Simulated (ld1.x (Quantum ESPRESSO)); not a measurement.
# fermium: one change to a TM potential, before and after

* Element: fermium
* Generator: ld1.x (Quantum ESPRESSO) 7.5
* Type: norm-conserving Troullier–Martins (Kleinman–Bylander form)
* Functional: PW91
* Relativity: scalar-relativistic
* Frozen core: [Rn]
* Valence charge: 14
* Reference configuration: 5f11 6d1 7s2 7p0
* Partial waves: 7s (bound): rc 2.55 bohr; 7p (bound, empty): rc 4.20 bohr; 6d (bound): rc 3.20 bohr; 5f (bound): rc 1.25 bohr
* Local potential: all-electron potential smoothed inside 2.65 bohr (lloc = -2)
* Core correction: Bessel-smoothed model core inside 1.00 bohr

Change: local potential the d channel.

Cutoffs: the cutoffs (Ry, on a coarse ladder) from which the occupation-weighted sum of valence levels, in a spherical-Bessel basis at the reference potential, stays within 10 and 1 mRy of its value at 400 Ry; they do not see the model core or the augmentation charge, which bear on the density cutoff. Errors are all-electron minus pseudo energies relative to the spin-unpolarised reference configuration.

Task: What does the change do?

Result: The potential gets neither clearly harder nor softer (180 Ry and 260 Ry → 180 Ry and 260 Ry); a bound ghost appears in s, which as a rule spoils a file; the number of tests that count goes from 7 to 5; of the 5 tests that both files solve, the error grows in 1 and shrinks in 1 by more than 15 % and 0.3 meV (median size 606.3 → 498.3 meV); the range in which the f phases agree widens (upper end 0.5 → 2.2). In the separable form a ghost depends on how the local part lies against the semilocal potential of the channel, so the choice of the local part can create or remove one.

| quantity | base | changed |
| --- | --- | --- |
| cutoff, loose | 180 Ry | 180 Ry |
| cutoff, tight | 260 Ry | 260 Ry |
| bound ghosts | none | s |
| tests counted (converged, no solver errors) | 7 of 7 | 5 of 7 |
| error for 5f12 6d0 7s0 7p0, meV [ΔE 13.09 eV] | -738 | -628 |
| error for 5f11 6d0 7s2 7p0, meV [ΔE 4.87 eV] | -5.6 | -54 |
| error for 5f10 6d0 7s0 7p0, meV [ΔE 83.54 eV] | -1970 | -1792 |
| error for 5f11 6d0 7s0 7p0, meV [ΔE 40.34 eV] | -275 | -272 |
| error for 5f12 6d0 7s0 7p2, meV [ΔE 0.79 eV] | -606 | -498 |
| s: phases at 4.54 bohr within 0.05 rad from the reference energy up to (Ry; the scan ends near 5) | 0.3 | 0.9 |
| p: phases at 4.54 bohr within 0.05 rad from the reference energy up to (Ry; the scan ends near 5) | n/a | n/a |
| d: phases at 4.54 bohr within 0.05 rad from the reference energy up to (Ry; the scan ends near 5) | 3.2 | 3.1 |
| f: phases at 4.54 bohr within 0.05 rad from the reference energy up to (Ry; the scan ends near 5) | 0.5 | 2.2 |

Base: These tests converged, but a pseudo level misses the all-electron one widely, so the file describes the atom poorly there or has found another state: 5f12 6d0 7s2 7p0: 5f by 1.1 eV; 5f10 6d0 7s0 7p0: empty 7p by 4.5 eV (a node warning on the way). Changed file: Tests not counted: 5f12 6d0 7s2 7p0 (solver errors, printed error -1803 eV); 5f12 6d0 7s1 7p0 (solver errors, printed error -1805 eV). A true bound ghost makes a file unfit for plane-wave use even where its test errors are small: the radial tests pick states by their node count and pass the ghost by. Where a test does run into it, the solver fails or the error is huge.

Of two timed runs behind this, the shorter took 2 s of wall time and the longer 2.5 s, on one thread (processor not recorded).
